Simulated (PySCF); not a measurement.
Compound: C5H4N3 (doublet state).
Cartesian coordinates in Å at the GFN2-xTB level; atoms count from 1:
```xyz
12
C5H4N3 angstrom
C     -1.1220   -1.3180    0.0854
N     -0.1260   -0.4411    0.0022
C      1.2163   -0.6896   -0.1342
C      1.8402    0.5295   -0.1738
N      0.9399    1.5327   -0.0675
C     -0.2369    0.9561    0.0376
C     -1.4700    1.5992    0.1691
N     -2.4986    2.0992    0.2787
H     -2.1277   -0.9595    0.1918
H     -0.9037   -2.3677    0.0464
H      1.6042   -1.6853   -0.1889
H      2.8854    0.7438   -0.2729
```

The hyperfine couplings belong to this conformer and change with its torsions.

As a line formula: `[CH2]n1ccnc1C#N` [radical].

Theory: PySCF 2.14.0, UKS B3LYP, pcH-1 on C H N, non-relativistic, mean-field spin-orbit, GIAO. Isolated species at its GFN2-xTB geometry (one conformer only). A GFN2-xTB geometry isn't a minimum of the functional, and hyperfine couplings can be far from their values at a DFT geometry. No stability test was run, so a lower SCF solution isn't excluded.

(1) The isotropic 14N couplings are -9.0, +2.9, +0.7 MHz. Assign them to N2; N5; N8.

Answers

(1) 
```tsv
site	a_iso (MHz)	ρ(0) (bohr⁻³)	position	distance from C1 (Å)	spin population	largest |T| (MHz)
N2	-9.0	-0.0279	1 bond from C1	1.33	-0.06	0.8
N5	+2.9	+0.0089	3 bonds from C1	3.52	+0.09	9.0
N8	+0.7	+0.0023	4 bonds from C1	3.69	+0.03	2.8
```

ρ(0) is the spin density at the nucleus and T the dipolar tensor. Largest spin populations (Mulliken): C1 (+0.85), C6 (+0.09) and N5 (+0.09). No atom but C1 exceeds +0.15. The angles at C1 add up to 360.0°, so it is planar; its axial dipolar tensor and the negative couplings of its protons fit spin in a p orbital normal to that plane.

H9 and H10 aren't averaged: C1 is flat or nearly so (angle sum 360°), and its turn about the short C1–N2 bond (1.33 Å) is taken as slow.

Hardware: one thread of an Arm Neoverse N1, shared host. Cost: 70 s of wall time (grids of density and orbitals included), 0.87 GiB resident at most.
